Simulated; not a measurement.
Reaction (redistribution): `[CH3][Al]([SH])[SH]` + `FC([SiH3])Cl` → `[SH][Al]([SH])[Cl]` + `CC(F)[SiH3]`

Gas-phase electronic energies from the program, PBE0-D4/def2-TZVP geometries. CBS: MP2 limit from def2 TZ/QZ plus the TZ coupled-cluster correction, frozen cores. This one scheme is used for every species. DFT in def2-TZVPP. One conformer a species, not always the lowest.

```json
{"level": "r2SCAN-D4", "ΔE (kcal/mol)": "-43.0"}
{"level": "r2SCAN", "ΔE (kcal/mol)": "-42.9"}
```

Problem. What does CCSD(T)/CBS give? (Best estimate.)

Solution. Computed: -43.7 kcal/mol. The listed levels differ from it by 0.7, 0.8 kcal/mol.

Largest T1 diagnostic among the species: 0.011.

In def2-TZVPP, CCSD(T) changes the Hartree–Fock value by +4.1 kcal/mol (the triples alone add +0.9 kcal/mol) and MP2 changes it by +3.3 kcal/mol. From PBE to PBE0 (25 % exact exchange), in def2-TZVPP and without D4, ΔE moves by −2.3 kcal/mol.

CCSD(T)/CBS has its own doubt, a few kJ/mol and more with outer-core shells, so smaller differences from it don't rank the levels.

Wall-clock times of runs on species here: PBE0-D4/def2-TZVP vibrational analysis (3 runs), 90 s to 3.2 min each. They ran on 2 threads of AMD EPYC 7B13 or Arm Neoverse V1 (where recorded). Some shared hosts; development build.
